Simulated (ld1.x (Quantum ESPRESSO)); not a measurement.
**Building the PAW potential for No (PBE, scalar-relativistic).**

No (Z = 102), PAW, made with ld1.x (Quantum ESPRESSO) 7.5 (PBE, scalar-relativistic). Core [Rn], reference 5f14 6d0 7s1.5 7p0 (charge +0.5). Waves: 7s (bound): rcut 2.45, rcutus 2.70 bohr; 7s channel at 1.85 Ry: rcut 2.45, rcutus 2.70 bohr; 7p (bound, empty): rcut 3.10, rcutus 3.55 bohr; 7p channel at 3.9 Ry: rcut 3.10, rcutus 3.55 bohr; 6d (bound, empty): rcut 0.95, rcutus 1.00 bohr; 6d channel at 0.45 Ry: rcut 0.95, rcutus 1.00 bohr; 5f (bound): rcut 0.90, rcutus 1.05 bohr; 5f channel at 4.55 Ry: rcut 0.90, rcutus 1.05 bohr. Local part: all-electron potential smoothed inside 1.75 bohr (lloc = -1). Core correction: a·sin(br)/r model core inside 0.85 bohr. Augmentation charge: PSQ, inside the norm-conserving radii.

All-electron outer shells of the reference configuration (PBE, scalar-relativistic, ld1.x):

```csv
shell,level (eV),outermost node (bohr),outermost maximum (bohr)
6s,-67.38,0.64,1.09
6p,-28.97,0.73,1.35
5f,-9.13,0.36,0.79
7s,-6.85,1.45,3.00
6d,-2.92,0.88,2.31
7p,-2.85,1.93,4.54
```

**Question.** Is a potential produced?

**Answer.** No. ld1.x (Quantum ESPRESSO) 7.5 stopped with "run_pseudo: Errors in PS-KS equation": the pseudo-atom solver did not find the valence states with the expected number of nodes, which is the usual sign of a ghost state. Before that it printed "Warning: n=1, l=0 expected 0 nodes, found 1".

Time and hardware: the run behind this lasted 1.1 s of wall time on one thread (processor not recorded).
